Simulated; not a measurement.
Someone proposes this structure and relaxes it. AlBH2, start arrangement: two intended bridges, folded.

```xyz
4

Al    -0.2372    -0.3110    -1.0250
B     -0.2372    -0.3110     1.0250
H      1.0451    -0.3110     0.0000
H     -0.5706     0.9329     0.0000
```
Charge 0, spin multiplicity 1.

### Question
Does this structure survive relaxation with PBE/def2-TZVP, restricted, and what comes out?

### Answer
After 13 energy evaluations the energy has fallen by 40.0 kcal/mol and the atoms rearrange to a network that is planar, 3 bonds (1 Al with 1 neighbour, 1 B with 3 neighbours), SMILES [BH2][Al]. Against the start: No longer counted as bonds: Al1–H3 (1.64 → 3.10 Å), Al1–H4 (1.65 → 3.10 Å). Newly counted as bonds: B2–H3 (1.64 → 1.21 Å), B2–H4 (1.65 → 1.21 Å). The end point (C2v): minimum.

Final geometry:
```xyz
4

Al    -0.6954    -0.9070    -1.6757
B      0.0777     0.1013     0.1874
H      1.1093    -0.2107     0.7440
H     -0.4915     1.0163     0.7443
```

Bonds are judged by distance (1.2 times the sum of covalent radii, 1.32 for bridging hydrogen, 1.5 where pieces are held stiffly; atoms across a flat four-ring of two O, N, S or halogen bridges, and doubly bridged s-block atoms, are not joined).
